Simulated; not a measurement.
Values are calculated unless marked as measured or tabulated.
The nuclear charge of neutral uranium is varied continuously with 92 electrons held in [Rn] 5f3 6d1 7s2. Code: a radial shooting solver on a logarithmic mesh with Libxc functionals. Model: Dirac Kohn-Sham, PBE, spin-unpolarised, spherical densities, finite nucleus; open shells are shared between the two j in proportion to 2j + 1; Fermi nuclear charge, rms radius 5.8571 fm. By the Hellmann-Feynman theorem dE/dZ = E(electron-nucleus)/Z, the electronic potential at the nucleus (averaged over a nucleus of fixed radius).

Z = 91.8: E (hartree) -27907.8224; E(electron-nucleus)/Z (hartree) -783.665; HOMO 6d5/2; e(HOMO) (eV) -0.982; <r> HOMO (bohr) 3.635
Z = 92: E (hartree) -28064.8566; E(electron-nucleus)/Z (hartree) -786.678; HOMO 6d5/2; e(HOMO) (eV) -2.151; <r> HOMO (bohr) 3.388
Z = 92.2: E (hartree) -28222.4937; E(electron-nucleus)/Z (hartree) -789.695; HOMO 6d5/2; e(HOMO) (eV) -3.443; <r> HOMO (bohr) 3.204
Z = 92.4: E (hartree) -28380.7349; E(electron-nucleus)/Z (hartree) -792.718; HOMO 6d5/2; e(HOMO) (eV) -4.840; <r> HOMO (bohr) 3.057
Z = 92.6: E (hartree) -28539.5813; E(electron-nucleus)/Z (hartree) -795.747; HOMO 6d5/2; e(HOMO) (eV) -6.329; <r> HOMO (bohr) 2.935
Z = 92.8: E (hartree) -28699.0344; E(electron-nucleus)/Z (hartree) -798.784; HOMO 6d5/2; e(HOMO) (eV) -7.902; <r> HOMO (bohr) 2.831
Z = 93: E (hartree) -28859.0956; E(electron-nucleus)/Z (hartree) -801.829; HOMO 6d5/2; e(HOMO) (eV) -9.554; <r> HOMO (bohr) 2.740

The central difference of E at Z = 92 is -786.678 hartree, to compare with the third column; the second derivative is -15.1 hartree.

Timing: 7 timed runs behind this needed 0.28 to 0.31 s of wall time each (median 0.28 s), on one thread (processor not recorded).
